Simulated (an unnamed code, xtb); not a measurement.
Two conformers of CH4AlF2Si

We compare I, `[F][Al]([F])[CH2][SiH2]`, a doublet, with II, `[F][Al]([F])[CH2][SiH2]`, a doublet. Both are isolated molecules in the gas phase, relaxed with PBE0-D3(BJ)/def2-SVP.

I (Å):

```xyz
9

C     0.4604    1.4214    0.9182
Al    1.9800    0.7257   -0.0354
F     3.4715    0.6023    0.6772
F     1.8737    0.2187   -1.6097
Si    0.1937    3.2548    0.5734
H     0.6368    1.2902    1.9990
H    -0.4519    0.8643    0.6375
H    -0.7145    3.9240    1.5569
H    -0.2968    3.4730   -0.8233
```

II (Å):

```xyz
9

C     0.3029   -1.5718   -0.9926
Al    0.8440   -1.0857    0.7923
F    -0.2218   -0.4280    1.8782
F     2.4058   -1.2773    1.3134
Si    0.5370   -0.0862   -2.1252
H     0.9171   -2.4130   -1.3533
H    -0.7571   -1.8742   -0.9924
H    -0.3007    1.0685   -1.6624
H     1.9760    0.3353   -2.1534
```

**Question.** Estimate which is lower in electronic energy at CCSD(T)/def2-SVP + ΔMP2/def2-TZVPP, and by roughly how much.

**Answer.** The CCSD(T)/def2-SVP + ΔMP2/def2-TZVPP calculation puts structure II lower, by 6.13 kJ/mol.

How the difference moves with the method:

```json
{"level": "PBE0-D3(BJ)/def2-SVP", "geometry": "PBE0-D3(BJ)/def2-SVP", "E(II) − E(I) (kJ/mol)": "−7.24", "departure from the last row (kJ/mol)": "−1.11", "job, with rough time for the two": "optimisation, 5.6 min"}
{"level": "HF/def2-SVP", "geometry": "PBE0-D3(BJ)/def2-SVP", "E(II) − E(I) (kJ/mol)": "−2.67", "departure from the last row (kJ/mol)": "+3.46", "job, with rough time for the two": "part of the CCSD(T) run"}
{"level": "MP2/def2-SVP", "geometry": "PBE0-D3(BJ)/def2-SVP", "E(II) − E(I) (kJ/mol)": "−4.85", "departure from the last row (kJ/mol)": "+1.28", "job, with rough time for the two": "part of the CCSD(T) run"}
{"level": "CCSD(T)/def2-SVP", "geometry": "PBE0-D3(BJ)/def2-SVP", "E(II) − E(I) (kJ/mol)": "−5.49", "departure from the last row (kJ/mol)": "+0.64", "job, with rough time for the two": "single point"}
{"level": "CCSD(T)/def2-SVP + ΔMP2/def2-TZVPP", "geometry": "PBE0-D3(BJ)/def2-SVP", "E(II) − E(I) (kJ/mol)": "−6.13", "departure from the last row (kJ/mol)": "", "job, with rough time for the two": "single point, 53 s"}
```

The levels shown agree on the order. The largest departure from CCSD(T)/def2-SVP + ΔMP2/def2-TZVPP is that of HF/def2-SVP, 3.46 kJ/mol. Levels run at GFN2-xTB geometries aren't shown. The last row adds to CCSD(T) the change of the MP2 difference between the two basis sets, here −0.64 kJ/mol.

With harmonic frequencies from PBE0-D3(BJ)/def2-SVP (ideal gas, rigid rotor, one conformer each, 400 K, 1 atm): on the last row, ΔE + ΔZPE = −5.42 kJ/mol. A mode under 50 cm⁻¹ makes harmonic enthalpies and free energies unreliable, so none is given.

Open shells are spin-unrestricted. The correlated steps freeze 13 core orbitals. Programs: unnamed code; the last row on 2 threads of Intel(R) Xeon(R) Platinum 8259CL CPU @ 2.50GHz (Skylake/Cascade Lake) on a shared host.

Cost: 16 timed runs behind this (inputs of 9 atoms) took 0.27 s to 2.2 min of wall time each (median 13 s), on 2 threads of Intel Xeon Platinum 8259CL (Skylake/Cascade Lake). The machines were shared, so the times are rough. The unnamed code was a development build.
